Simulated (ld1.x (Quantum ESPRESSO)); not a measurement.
A failed generation for polonium (Po)

Input:

```
&input
   title='Po', zed=84., rel=2, dft='PBE', iswitch=3,
   config='[Xe] 4f14 5d10 6s2 6p4', rel_dist='average',
   nld=5, rlderiv=2.05, eminld=-4.0, emaxld=5.0, deld=0.02
 /
 &inputp
   pseudotype=3, tm=.true., lloc=-2, rcloc=1.80,
   nlcc=.false.,
   which_augfun='PSQ', rmatch_augfun_nc=.true.,
   file_pseudopw='Po.UPF', file_wfcaegen='ae.wfc', file_wfcncgen='nc.wfc', file_beta='beta', file_chi='chi', file_wfcusgen='us.wfc'
 /
6
6S  1  0   2.00   0.00  1.50  1.90  0.0
6S  1  0   0.00   0.25  1.50  1.90  0.0
6P  2  1   4.00   0.00  1.64  1.74  0.0
6P  2  1   0.00   0.75  1.64  1.74  0.0
5D  3  2  10.00   0.00  1.45  1.60  0.0
5D  3  2   0.00  -1.20  1.45  1.60  0.0
 &test
   configts(1)='5d10 6s2 6p4'
 /
```

```bash
ld1.x < Po.in > Po.out
```

End of the output:

```
       (This warning will only be printed once per wavefunction)

       Zero norm: self consistency problem; state:  3 (l=  0, j=0.5)

 %%%%%%%%%%%%%%%%%%%%%%%%%%%%%%%%%%%%%%%%%%%%%%%%%%%%%%%%%%%%%%%%%%%%%%%%%%%%%%
     Error in routine chargeps (1):
     negative rho
 %%%%%%%%%%%%%%%%%%%%%%%%%%%%%%%%%%%%%%%%%%%%%%%%%%%%%%%%%%%%%%%%%%%%%%%%%%%%%%

     stopping ...
```

**Question.** Why did it fail, and what change makes it run?

**Answer.** The run stopped because the pseudo-density turned negative during the self-consistent test, most likely because a state had been found with a wrong node count and its wave set to zero before. A run that differs only in the following succeeds: waves 6p (bound): rcut 1.90, rcutus 2.55 bohr; 6p channel at 0.75 Ry: rcut 1.90, rcutus 2.55 bohr. The answer isn't unique; the calculation gave this one.

Of two timed runs behind this (1 unconverged or failed), the shorter lasted 1.4 s of wall time and the longer 3.5 s, on one thread (processor not recorded). The version of Quantum ESPRESSO was 7.5.
